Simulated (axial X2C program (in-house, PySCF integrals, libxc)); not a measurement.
## Potential curves of RgCl, 2c

Computed with an axial X2C code built on PySCF integrals. Two-component (2c) means X2C with spin–orbit coupling and atomic mean-field two-electron Coulomb and Gaunt terms. Basis: Rg dyall-cv3z [14s16p12d8f4g], Cl dyall-av3z [9s8p3d2f] (cores contracted in-house); Gaussian nuclei, density fitting, unrestricted open shells. Masses: Rg 282 u (mass number), Cl 34.969 u.

State: Ω = 0 (closed shell). Energies in kJ/mol from the fragments at the same level (Rg + Cl). Fits are polynomials in 1 − R0/R over 0.85 to 1.23 times the lowest point R0.

| R (Å) | TPSSh | CCSD | PBE0 | HF |
| --- | --- | --- | --- | --- |
| 1.9262 | -66.24 |  | -68.53 | 104.52 |
| 2.0147 | -142.74 | -105.98 | -142.17 | 23.36 |
| 2.0812 | -174.74 | -138.11 | -172.06 | -10.75 |
| 2.1476 | -191.15 | -154.27 | -186.40 | -28.15 |
| 2.2140 | -196.31 | -158.80 | -189.51 | -33.24 |
| 2.2915 | -192.36 | -153.69 | -183.21 | -28.04 |
| 2.3690 | -181.29 | -141.06 | -169.82 | -14.61 |
| 2.4686 | -160.98 | -118.05 | -146.58 | 10.09 |
| 2.5904 | -131.84 |  | -113.99 | 46.09 |
| 2.7675 | -88.63 |  | -66.06 | 101.24 |

Correlated methods: 18 electrons correlated (number of frozen shells: Rg 6 s, 5 p, 3 d, 2 f; Cl 2 s, 1 p), 312 virtual spin orbitals or spinors in MP2, 110 natural virtuals in coupled cluster.

Occupations by symmetry block were frozen at the best pattern of an incomplete PBE0 search. The closed shell is kept restricted, so the energy runs too high when the bond is stretched far. De is counted from the lowest determinant-based energies of the atoms at the same level, without counterpoise correction. CCSD ran in a truncated set of natural virtual spinors with an MP2 remainder; without triples it tends to underbind. In 2c an atomic determinant is not the ground J level, so De misses part of the atomic spin–orbit lowering. This holds for TPSSh, PBE0. Without a current term, density functionals place determinants with orbital angular momentum somewhat too high. PBE0 can misorder states that lie within some tenths of an eV, so this need not be the ground state of the molecule. The nearest other 2c determinant of the search, Ω = 2, lies 0.51 eV up at the distance of the search. Coupled cluster ran on the points near the minimum only. MP2 and coupled cluster on one determinant become unreliable at the stretched end.

Q: What are Re, ωe and De at the TPSSh level?

A: At TPSSh, 2c: Re = 2.220 Å, ωe ≈ 398 cm⁻¹, De = 2.03 eV to Rg + Cl; Be follows as 0.11 cm⁻¹.

Q: What are Re, ωe and De at the CCSD level?

A: At CCSD, 2c: Re = 2.213 Å, ωe ≈ 414 cm⁻¹, De = 1.65 eV to Rg + Cl; Be follows as 0.111 cm⁻¹.

Q: What are Re, ωe and De at the PBE0 level?

A: At PBE0, 2c: Re = 2.203 Å, ωe ≈ 416 cm⁻¹, De = 1.97 eV to Rg + Cl; Be follows as 0.112 cm⁻¹.

Q: What are Re, ωe and De at the HF level?

A: At HF, 2c: Re = 2.215 Å, ωe ≈ 427 cm⁻¹, De = 0.34 eV to Rg + Cl; Be follows as 0.11 cm⁻¹.

Run times: 4 timed runs behind this (inputs of 2 atoms) needed 12 s to 4.1 min of wall time each, on one thread of Intel Xeon at 2.3 GHz. The hosts were shared with other jobs.
